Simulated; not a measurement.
Reactions of C₃H₄N₂ (`CC(=N)C#N`).

Isolated molecules relaxed with PBE0-D4/def2-TZVP; ΔE leaves out vibrations. CBS: MP2 limit from def2 TZ/QZ plus the TZ coupled-cluster correction, frozen cores. This one scheme is used for every species. Functionals use def2-TZVPP. One conformer a species, not always the lowest.

```json
{"reaction": "`CC(=N)C#N` + `O[SiH2]O` → `CC(=N)O[SiH2]O` + `C#N`", "CCSD(T)/CBS(def2) (kcal/mol)": "-3.8"}
{"reaction": "`CC(=N)C#N` + `BO` → `BOC#N` + `CC=N`", "CCSD(T)/CBS(def2) (kcal/mol)": "22.7"}
{"reaction": "`CC(=N)C#N` + H₂ → `CC=N` + `C#N`", "CCSD(T)/CBS(def2) (kcal/mol)": "?"}
{"reaction": "`CC(=N)C#N` + `O[SiH3]` → `N#CO[SiH3]` + `CC=N`", "CCSD(T)/CBS(def2) (kcal/mol)": "17.0"}
```

(1) Fill in the missing values. (An estimate is asked.)

Largest T1 diagnostic: 0.016, for `BOC#N`.

Results:

(1) The calculation gave: `CC(=N)C#N` + H₂ → `CC=N` + `C#N`: -8.2 kcal/mol.

Wall times of runs on species here: PBE0-D4/def2-TZVP vibrational analysis (9 runs), 0.15 s to 1.8 min each. They ran on 2 to 4 threads of AMD EPYC 7B13 or Arm Neoverse V1 (where recorded). Some shared hosts; development build.
